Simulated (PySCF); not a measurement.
C2H6BF3O, charge -1, doublet, at the geometry of the source list (a state made from the parent by changing its charge; the spin is typed, not shown lowest); B3LYP/STO-3G in PySCF.

PySCF was given this input:
```python
from pyscf import gto, scf, dft

mol = gto.M(
    atom='''
B    -0.844900   -0.569300    1.195100
F    -0.126400    0.229000    2.011500
F    -0.594300   -1.876400    1.329600
F    -2.132100   -0.225400    1.079800
C     1.113900   -0.680500   -0.549400
O    -0.215900   -0.204100   -0.369200
C    -0.346800    1.181800   -0.669800
H     1.808100   -0.168100    0.122100
H     1.107400   -1.744700   -0.323000
H     1.408800   -0.520900   -1.588300
H    -0.104900    1.340400   -1.722400
H     0.310000    1.784000   -0.036400
H    -1.382900    1.454300   -0.479600
''',
    basis='sto-3g',
    charge=-1,
    spin=1,
    verbose=4,
)

mf = dft.UKS(mol)
mf.xc = 'b3lyp'
mf.diis = False
mf.max_cycle = 100
mf.kernel()
mf.analyze()
```

Q: Write the output that PySCF gives for this input, abridged.

A: 
```
PySCF version 2.14.0

[INPUT] verbose = 4
[INPUT] num. atoms = 13
[INPUT] num. electrons = 59
[INPUT] charge = -1
[INPUT] spin (= nelec alpha-beta = 2S) = 1
[INPUT] symmetry False subgroup None
[INPUT] Mole.unit = angstrom
[INPUT] Symbol           X                Y                Z      unit          X                Y                Z       unit  Magmom
[...]
nuclear repulsion = 351.375981681705
number of shells = 27
number of NR pGTOs = 123
number of NR cGTOs = 41
basis = sto-3g
ecp = {}

******** <class 'pyscf.dft.uks.UKS'> ********
method = UKS
initial guess = minao
damping factor = 0
level_shift factor = 0
DIIS disabled
SCF conv_tol = 1e-09
SCF conv_tol_grad = None
SCF max_cycles = 100
direct_scf = True
direct_scf_tol = 1e-13
number electrons alpha = 30  beta = 29
XC library pyscf.dft.libxc version 7.1.2
    S. Lehtola, C. Steigemann, M. J. T. Oliveira, and M. A. L. Marques,  SoftwareX 7, 1–5 (2018)
XC functionals = b3lyp
    P. J. Stephens, F. J. Devlin, C. F. Chabalowski, and M. J. Frisch,  J. Phys. Chem. 98, 11623 (1994)
radial grids:
    Treutler-Ahlrichs [JCP 102, 346 (1995); DOI:10.1063/1.469408] (M4) radial grids

becke partition: Becke, JCP 88, 2547 (1988); DOI:10.1063/1.454033
pruning grids: <function nwchem_prune>
grids dens level: 3
symmetrized grids: False
atomic radii adjust function: <function treutler_atomic_radii_adjust>
small_rho_cutoff = 0
Set gradient conv threshold to 3.16228e-05
tot grids = 158000
init E= -473.654062419475

cycle= 1 E= -472.412213002252  delta_E= 1.24  |g|= 0.478  |ddm|=  3.5
cycle= 2 E= -472.467276387795  delta_E= -0.0551  |g|= 0.424  |ddm|= 1.43
cycle= 3 E= -472.475461819067  delta_E= -0.00819  |g|= 0.388  |ddm|= 1.49
cycle= 4 E= -472.405763557581  delta_E= 0.0697  |g|= 0.539  |ddm|= 1.64
cycle= 5 E= -472.394722358639  delta_E= 0.011  |g|= 0.505  |ddm|= 1.88
cycle= 6 E= -472.183323694148  delta_E= 0.211  |g|= 0.831  |ddm|= 2.41
cycle= 7 E= -472.174722530817  delta_E= 0.0086  |g|= 0.727  |ddm|= 2.72
cycle= 8 E= -471.453463021094  delta_E= 0.721  |g|= 1.42  |ddm|= 3.88
cycle= 9 E= -471.542844973367  delta_E= -0.0894  |g|=  1.1  |ddm|= 4.31
cycle= 10 E= -468.676569525351  delta_E= 2.87  |g|= 2.56  |ddm|= 5.87
cycle= 11 E= -467.72776280906  delta_E= 0.949  |g|=    2  |ddm|= 6.71
cycle= 12 E= -454.114519576075  delta_E= 13.6  |g|= 3.29  |ddm|= 9.63
cycle= 13 E= -443.486657490442  delta_E= 10.6  |g|= 3.32  |ddm|= 12.8
cycle= 14 E= -441.339149282069  delta_E= 2.15  |g|= 2.45  |ddm|= 13.8
[...]
SCF not converged.
Total Energy =                        -446.957847277550229
[...]
spin_pop of  3 F 2px       0.00000
spin_pop of  3 F 2py       0.00000
spin_pop of  3 F 2pz       0.00000
spin_pop of  4 C 1s        0.00002
spin_pop of  4 C 2s        0.01887
spin_pop of  4 C 2px       0.05242
spin_pop of  4 C 2py       0.00022
spin_pop of  4 C 2pz       0.00284
spin_pop of  5 O 1s        0.00000
spin_pop of  5 O 2s       -0.00001
spin_pop of  5 O 2px       0.28630
spin_pop of  5 O 2py       0.50875
spin_pop of  5 O 2pz       0.00074
spin_pop of  6 C 1s        0.00002
spin_pop of  6 C 2s        0.01922
spin_pop of  6 C 2px       0.00596
spin_pop of  6 C 2py       0.04816
spin_pop of  6 C 2pz       0.00453
spin_pop of  7 H 1s        0.01387
spin_pop of  8 H 1s        0.01003
spin_pop of  9 H 1s        0.00031
spin_pop of  10 H 1s        0.00031
spin_pop of  11 H 1s        0.01833
spin_pop of  12 H 1s        0.00901
 ** Mulliken Spin Density (per atom)  **
spin density of  0 B =      0.00007
spin density of  1 F =      0.00001
spin density of  2 F =      0.00002
spin density of  3 F =      0.00001
spin density of  4 C =      0.07437
spin density of  5 O =      0.79578
spin density of  6 C =      0.07789
spin density of  7 H =      0.01387
spin density of  8 H =      0.01003
spin density of  9 H =      0.00031
spin density of  10 H =      0.00031
spin density of  11 H =      0.01833
spin density of  12 H =      0.00901
 ** Mulliken pop alpha/beta on meta-lowdin orthogonal AOs **
 ** Mulliken pop       alpha | beta **
In total            30.00000 | 29.00000
 ** Mulliken atomic charges   ( Nelec_alpha | Nelec_beta ) **
charge of  0B =     -4.99441  (     4.99724      4.99717 )
charge of  1F =     -0.99995  (     4.99998      4.99997 )
charge of  2F =     -0.99995  (     4.99998      4.99997 )
charge of  3F =     -0.99995  (     4.99998      4.99997 )
charge of  4C =      3.42969  (     1.32234      1.24797 )
charge of  5O =      1.29105  (     3.75237      2.95658 )
charge of  6C =      3.42660  (     1.32564      1.24775 )
charge of  7H =     -0.72412  (     0.86900      0.85512 )
charge of  8H =     -0.82471  (     0.91737      0.90734 )
charge of  9H =      0.97065  (     0.01483      0.01452 )
charge of  10H =      0.96575  (     0.01728      0.01697 )
charge of  11H =     -0.71111  (     0.86472      0.84639 )
charge of  12H =     -0.82954  (     0.91927      0.91026 )

WARN: System has nonzero charge -1; the dipole moment is origin-dependent.
Location of origin: [0. 0. 0.]

Dipole moment(X, Y, Z, Debye): 47.48640, 30.60240, -89.62364
```

Convergence was not reached.
